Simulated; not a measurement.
Task: Pa4+, 87 electrons, occupied as [Rn] 5f1. Calculated with a radial shooting solver on a logarithmic mesh with Libxc functionals: Dirac Kohn-Sham, revPBE, spin-unpolarised, spherical densities, point nucleus; open shells fill j = l - 1/2 first.

Spin-orbit splittings of the eigenvalues, e(l+1/2) - e(l-1/2), with zeta = 2 splitting/(2l+1) and mean radii in bohr:

| shell | occ. | splitting (eV) | zeta (eV) | <r> j=l-1/2 | <r> j=l+1/2 |
|---|---|---|---|---|---|
| 2p | 6 | 3627 | 2418 | 0.04660 | 0.05670 |
| 3p | 6 | 833.4 | 555.6 | 0.1406 | 0.1588 |
| 3d | 10 | 169.9 | 67.98 | 0.1370 | 0.1424 |
| 4p | 6 | 216.0 | 144.0 | 0.3242 | 0.3605 |
| 4d | 10 | 39.83 | 15.93 | 0.3578 | 0.3688 |
| 4f | 14 | 10.27 | 2.934 | 0.3596 | 0.3651 |
| 5p | 6 | 50.34 | 33.56 | 0.7111 | 0.7897 |
| 5d | 10 | 7.468 | 2.987 | 0.8879 | 0.9156 |
| 5f | 1 | ? | ? | 1.377 | 1.404 |
| 6p | 6 | 9.134 | 6.089 | 1.633 | 1.822 |
| 6d | 0 | 0.9808 | 0.3923 | 2.358 | 2.427 |

Estimate the 5f splitting.

Result: 0.8499 eV (zeta = 0.2428 eV).

Run time: the run behind this took 0.21 s (wall time) on one thread of Arm Neoverse V2. The host was shared with other jobs, which can slow a run.
